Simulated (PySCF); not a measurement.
yttrium atom (Y), doublet (core potentials on Y).

Input for PySCF:
```python
from pyscf import gto, scf, dft

mol = gto.M(
    atom='''
Y     0.000000    0.000000    0.000000
''',
    basis='def2-sv(p)',
    ecp={'Y': 'def2-sv(p)'},
    charge=0,
    spin=1,
    verbose=4,
)

mf = dft.UKS(mol)
mf.xc = 'b3lyp'
mf.kernel()
mf.analyze()
```

### Question
What does this run give for the total energy, number of basis functions, HOMO energy, <S^2>?

### Answer

The total energy comes out as -38.2274 Eh and the number of basis functions is 24. The HOMO energy is -3.63 eV and the <S^2> is 0.805.

These values belong to the state on which the SCF converged, which isn't shown to be the lowest.
